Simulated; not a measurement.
The numbers below are computed, except where a source is named.
The tantalum ion Ta+, 72 electrons, occupied as [Xe] 4f14 5d3 6s1 (the NIST ground configuration). Code: a radial shooting solver on a logarithmic mesh with Libxc functionals. Model: Dirac Kohn-Sham, PBE, spin-unpolarised, spherical densities, finite nucleus; open shells are shared between the two j in proportion to 2j + 1; Fermi nuclear charge, rms radius 5.3507 fm.

Normalised radial functions P(r) = r R(r) (large component), r in bohr:

r,4f7/2
0.0009413,0.0000
0.001286,0.0000
0.001771,0.0000
0.002419,0.0000
0.003305,0.0000
0.004515,0.0000
0.006169,0.0000
0.008495,0.0000
0.01161,0.0001
0.01586,0.0004
0.02166,0.0012
0.02959,0.0036
0.04075,0.0106
0.05567,0.0288
0.07606,0.0731
0.1039,0.1690
0.1431,0.3547
0.1955,0.6348
0.2671,0.9635
0.3648,1.2128
0.4984,1.2458
0.6864,1.0399
0.9377,0.7202
1.281,0.4124
1.75,0.1909
2.391,0.0689
3.293,0.0175
4.498,0.0029
6.146,0.0003
8.396,0.0000
11.47,0.0000

4f7/2: eigenvalue -30.956 eV, 0 radial nodes, <r> = 0.645 bohr, 90 % of the charge inside 1.08 bohr.

The calculation behind this took 0.27 s of wall time on one thread (processor not recorded).
